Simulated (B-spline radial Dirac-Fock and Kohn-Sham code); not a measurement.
**X-ray scattering factor of Th⁺**

System: the Th⁺ ion, [Rn] 7s2 7p1 (not the ground configuration).

Method: Dirac-Fock densities. Computed with a B-spline atomic structure program. f₀ is the Fourier transform of the spherical electron density, S the Waller-Hartree incoherent function, and s = sin θ/λ. The electron scattering factor follows from the Mott-Bethe formula f_e = 0.023934 Å⁻¹·(Z − f₀)/s².

```
s (Å⁻¹)      f₀       S  f_e (Å)
      0  89.000   0.000        –
   0.04  87.835   1.409   32.390
   0.05  87.234   2.065   26.476
   0.07  85.795   3.481   20.539
   0.09  84.165   4.886   17.241
   0.11  82.462   6.214   14.910
   0.14  79.909   8.084   12.323
   0.18  76.589  10.458    9.907
   0.22  73.341  12.746    8.238
   0.28  68.606  16.043    6.531
   0.36  62.781  20.106    5.027
   0.46  56.502  24.393    3.789
   0.58  50.143  28.896    2.836
   0.73  43.489  34.115    2.089
   0.93  36.470  40.181    1.481
   1.18  29.840  46.136    1.034
   1.49  23.619  51.683    0.716
   1.89  18.186  57.560    0.481
   2.39  14.551  63.690    0.316
   3.02  11.905  69.477    0.205
   3.83   8.985  74.243    0.132
   4.85   6.371  78.048    0.085
   6.14   4.874  81.199    0.054
```

f₀ starts at the number of electrons, 89, and has fallen to half at s ≈ 0.71 Å⁻¹. The sum of ⟨r²⟩ over the electrons is 104.7 bohr². For an ion f_e diverges as s goes to zero, because of the net charge.
